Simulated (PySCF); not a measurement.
Gas-phase reaction: 3 Ge(CH3)4 → Ge3H8 + 2 C2H6 + 2 C4H8 (1-butene)

Method: PySCF energies plus ideal-gas RRHO corrections (1 bar). S°(298 K) at PBE0/def2-TZVP differs from the NASA 1993 table for C4H8 (1-butene) (-15 J/mol/K); whether the harmonic model or the table's entry is off was not settled. † marks an energy on the PBE0/def2-TZVP geometry and frequencies; other levels use their own. 6-31G* has spherical d functions here. All species are closed-shell singlets. B3LYP is the form with VWN-RPA correlation. Ge: all electrons, no relativistic terms. The harmonic model lacks anharmonicity and excited electronic states, which grow with temperature; levels with a mode under 35 cm⁻¹ are left out. Internal rotation in Ge(CH3)4, Ge3H8, C2H6, C4H8 (1-butene) is treated as a harmonic vibration of one conformer, which makes the entropy rough.

```json
[
 {"level": "B3LYP/6-31G*", "ΔE electronic, kJ": "298", "ΔH°(298 K), kJ": "263", "ΔS°(298 K), J/K": "292", "ΔG°(2000 K), kJ": "-233"},
 {"level": "M06-2X/def2-TZVP†", "ΔE electronic, kJ": "459", "ΔH°(298 K), kJ": "429", "ΔS°(298 K), J/K": "294", "ΔG°(2000 K), kJ": "-65"},
 {"level": "PBE/def2-TZVP†", "ΔE electronic, kJ": "368", "ΔH°(298 K), kJ": "337", "ΔS°(298 K), J/K": "294", "ΔG°(2000 K), kJ": "-156"},
 {"level": "PBE0/def2-TZVP", "ΔE electronic, kJ": "390", "ΔH°(298 K), kJ": "360", "ΔS°(298 K), J/K": "294", "ΔG°(2000 K), kJ": "-133"},
 {"level": "ωB97X-V/def2-TZVP†", "ΔE electronic, kJ": "416", "ΔH°(298 K), kJ": "386", "ΔS°(298 K), J/K": "294", "ΔG°(2000 K), kJ": "-108"}
]
```
ΔH° is lowest at B3LYP/6-31G* and highest at M06-2X/def2-TZVP†. No reference value is set beside these.
